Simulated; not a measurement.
Isolated molecules relaxed with PBE0-D4/def2-TZVP; ΔE leaves out vibrations. CCSD(T)/CBS is the MP2 limit (def2-TZVPP, def2-QZVPP) plus CCSD(T) − MP2 in def2-TZVPP, frozen cores. This one scheme is used for every species. DFT in def2-TZVPP. B3LYP here is the variant with VWN-RPA as its local correlation; programs differ in this. For Se outer-core shells are correlated without core-valence functions, which leaves a few kJ/mol of doubt a bond. Scalar relativity is left out up to krypton. Each species was taken in one conformer, which may not be the lowest.

Consider the substitution at a C–O bond: `CBOC=[Se]` + `PS` → `PSC=[Se]` + `CBO`.

`CBOC=[Se]`:

```xyz
10

C    -1.012   -0.637    0.659
B     0.457   -0.850    0.213
O     1.126   -0.043   -0.690
C     0.903    1.208   -1.056
Se    0.402    2.544   -0.031
H    -1.009   -0.311    1.707
H    -1.571    0.106    0.090
H    -1.545   -1.592    0.647
H     1.115   -1.782    0.571
H     1.135    1.357   -2.110
```

`PS`:

Z-matrix (Å, degrees):
```
P
S 1 2.116
H 1 1.419 2 97.5
H 1 1.419 2 97.4 3 -94.1
H 2 1.342 1 94.4 3 -132.7
```

`PSC=[Se]`:

Z-matrix (Å, degrees):
```
P
S 1 2.128
H 1 1.419 2 96.4
H 1 1.419 2 96.4 3 94.1
C 2 1.716 1 100.5 3 132.9
Se 5 1.760 2 123.5 1 179.9
H 5 1.090 2 114.7 1 -0.1
```

`CBO`:

Z-matrix (Å, degrees):
```
C
B 1 1.559
H 1 1.096 2 110.2
H 1 1.092 2 113.4 3 122.1
H 1 1.096 2 110.2 3 -115.8
O 2 1.357 1 119.4 3 -122.1
H 2 1.207 1 121.8 3 57.8
H 6 0.960 2 113.1 1 180.0
```

CCSD(T)/CBS gives -47.7 kJ/mol.

(1) Another level gave -41.4 kJ/mol. Which?
A. ωB97X-V/def2-TZVPP
B. B3LYP-D4/def2-TZVPP
C. CCSD/def2-TZVPP
D. SCS-MP2/def2-TZVPP

Largest T1 diagnostic among the species: 0.017.

Answers

(1) C. CCSD/def2-TZVPP -41.4, SCS-MP2/def2-TZVPP -50.8, B3LYP-D4 -46.1, ωB97X-V -36.7 kJ/mol.

From PBE to PBE0 (25 % exact exchange), in def2-TZVPP and without D4, ΔE moves by +5.3 kJ/mol. In def2-TZVPP, CCSD(T) changes the Hartree–Fock value by −19.8 kJ/mol (the triples alone add −3.9 kJ/mol) and MP2 changes it by −31.0 kJ/mol.

CCSD(T)/CBS has its own doubt, a few kJ/mol and more with outer-core shells, so smaller differences from it don't rank the levels.

Wall-clock times of runs on species here (5 to 10 atoms): PBE0-D4/def2-TZVPP single point (4 runs), 1.1 to 6 s each on 2 to 4 threads; B3LYP-D4/def2-TZVPP single point (4 runs), 1.5 to 8.5 s each on 2 to 4 threads; PBE0-D4/def2-TZVP relaxation (4 runs), 6 to 50 s each on 2 to 4 threads; MP2/def2-QZVPP single point (3 runs), 9 to 34 s each on 2 to 4 threads; CCSD(T)/def2-QZVPP single point, 47 s on 2 threads; CCSD(T)/def2-TZVPP single point (4 runs), 4.2 s to 2.5 min each on 2 to 4 threads. They ran on Arm Neoverse V1 or Intel Xeon Platinum 8175M (where recorded). Some hosts were shared with other jobs. The program was a development build.
